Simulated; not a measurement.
The numbers below are computed, except where a source is named.
All-electron atom: Hs XVI in [Rn] 5f7 (the NIST ground configuration).

Code: a radial shooting solver on a logarithmic mesh with Libxc functionals. Model: scalar-relativistic Kohn-Sham, BLYP, spin-polarised, spherical densities, point nucleus; open shells are filled with parallel spins first (spin-orbit coupling, left out, can overturn this in heavy ions).

Energy parts (eV):
total: -1157901.39
kinetic: 1507770.32
electron-nucleus: -3035410.45
Hartree: 386776.81
exchange-correlation: -17038.08

Orbitals (lengths in bohr, moments of r in powers of bohr; <r^-3> diverges for s and p1/2; r(max) is where P^2 peaks):
| orbital | occ. | eigenvalue (eV) | r(max) | <r^-3> | <r^4> | <r> |
|---|---|---|---|---|---|---|
| 1s down | 1 | -175492.9 | 0.005744 | - | 7.693e-08 | 0.01044 |
| 1s up | 1 | -175492.9 | 0.005744 | - | 7.693e-08 | 0.01044 |
| 2s up | 1 | -35354.77 | 0.03662 | - | 9.621e-06 | 0.04387 |
| 2s down | 1 | -35354.69 | 0.03662 | - | 9.620e-06 | 0.04387 |
| 2p up | 3 | -27147.15 | 0.03347 | 97700 | 0.00001108 | 0.04359 |
| 2p down | 3 | -27147.05 | 0.03347 | 97700 | 0.00001108 | 0.04359 |
| 3s up | 1 | -9608.279 | 0.1055 | - | 0.0003416 | 0.1142 |
| 3s down | 1 | -9606.304 | 0.1055 | - | 0.0003416 | 0.1142 |
| 3p up | 3 | -7410.307 | 0.1133 | 25320 | 0.0004872 | 0.1231 |
| 3p down | 3 | -7408.109 | 0.1133 | 25320 | 0.0004871 | 0.1231 |
| 3d up | 5 | -6003.988 | 0.09361 | 2336 | 0.0003889 | 0.1133 |
| 3d down | 5 | -6002.210 | 0.09360 | 2337 | 0.0003887 | 0.1133 |
| 4s up | 1 | -2911.253 | 0.2339 | - | 0.006427 | 0.2439 |
| 4s down | 1 | -2909.974 | 0.2339 | - | 0.006428 | 0.2440 |
| 4p up | 3 | -2199.575 | 0.2596 | 7245 | 0.01015 | 0.2717 |
| 4p down | 3 | -2198.537 | 0.2596 | 7242 | 0.01013 | 0.2717 |
| 4d up | 5 | -1663.742 | 0.2621 | 627.8 | 0.01233 | 0.2804 |
| 4d down | 5 | -1662.548 | 0.2621 | 627.7 | 0.01229 | 0.2803 |
| 4f up | 7 | -1152.402 | 0.2214 | 147.3 | 0.01145 | 0.2671 |
| 4f down | 7 | -1150.499 | 0.2216 | 147.2 | 0.01140 | 0.2670 |
| 5s up | 1 | -956.0539 | 0.4679 | - | 0.09340 | 0.4826 |
| 5s down | 1 | -950.5827 | 0.4671 | - | 0.09273 | 0.4816 |
| 5p up | 3 | -718.8941 | 0.5315 | 2069 | 0.1620 | 0.5518 |
| 5p down | 3 | -712.2213 | 0.5304 | 2082 | 0.1615 | 0.5509 |
| 5d up | 5 | -522.5064 | 0.5823 | 161.8 | 0.2623 | 0.6157 |
| 5d down | 5 | -515.4845 | 0.5812 | 162.2 | 0.2636 | 0.6157 |
| 6s up | 1 | -378.1986 | 0.9006 | - | 1.219 | 0.9259 |
| 6s down | 1 | -373.6380 | 0.9039 | - | 1.250 | 0.9318 |
| 5f up | 7 | -336.9035 | 0.6385 | 29.79 | 0.4989 | 0.7065 |
| 5f down | 0 | -330.1681 | 0.6381 | 29.63 | 0.5136 | 0.7099 |
| 6p up | 3 | -300.7207 | 1.046 | 582.6 | 2.237 | 1.077 |
| 6p down | 3 | -297.6110 | 1.052 | 567.8 | 2.300 | 1.085 |

The highest occupied level is 6p down at -297.61 eV. The configuration is held as typed, so some empty levels lie below it. Spin moment in Bohr magnetons: 7.

The run behind this took 0.47 s on one thread (processor not recorded).
